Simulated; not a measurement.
All-electron atom: Rg108+ in [He] 2s1 (not the ground configuration). Calculated with a radial shooting solver on a logarithmic mesh with Libxc functionals: non-relativistic Kohn-Sham, r2SCAN, spin-polarised, spherical densities, point nucleus; open shells are filled with parallel spins first (spin-orbit coupling, left out, can overturn this in heavy ions); meta-GGA in the generalised Kohn-Sham scheme; relativity is left out, which matters for an element this heavy.

Normalised radial functions P(r) = r R(r), r in bohr:

r,1s up,1s down,2s up
0.0004969,1.0965,1.0963,0.3835
0.0006021,1.3132,1.3130,0.4592
0.0007295,1.5688,1.5686,0.5485
0.0008769,1.8552,1.8549,0.6483
0.001063,2.2020,2.2016,0.7691
0.001287,2.6023,2.6019,0.9081
0.00156,3.0592,3.0588,1.0662
0.00189,3.5734,3.5729,1.2430
0.00229,4.1418,4.1412,1.4366
0.002753,4.7294,4.7287,1.6337
0.003336,5.3719,5.3711,1.8436
0.004042,6.0187,6.0178,2.0451
0.004897,6.6327,6.6318,2.2192
0.005934,7.1643,7.1634,2.3393
0.00719,7.5528,7.5520,2.3709
0.008711,7.7317,7.7311,2.2723
0.01047,7.6481,7.6477,2.0138
0.01269,7.2509,7.2509,1.5324
0.01537,6.5274,6.5277,0.8086
0.01863,5.5187,5.5195,-0.1525
0.02257,4.3246,4.3256,-1.2964
0.02735,3.0911,3.0919,-2.5036
0.03287,2.0186,2.0193,-3.5507
0.03983,1.1358,1.1351,-4.3199
0.04826,0.5441,0.5425,-4.5752
0.05848,0.2141,0.2131,-4.2386
0.07085,0.0664,0.0660,-3.4045
0.08585,0.0155,0.0153,-2.3287
0.1032,0.0028,0.0027,-1.3591
0.125,0.0003,0.0003,-0.6254
0.1515,0.0000,0.0000,-0.2219
0.1836,0.0000,0.0000,-0.0576

1s up: eigenvalue -164533 eV, 0 radial nodes, <r> = 0.0136 bohr, 90 % of the charge inside 0.0241 bohr. 1s down: eigenvalue -164504 eV, 0 radial nodes, <r> = 0.0136 bohr, 90 % of the charge inside 0.0241 bohr. 2s up: eigenvalue -40560 eV, 1 radial node at r = 0.0181 bohr, <r> = 0.0547 bohr, 90 % of the charge inside 0.0832 bohr.

Time and hardware: the calculation behind this took 0.03 s of wall time on one thread (processor not recorded).
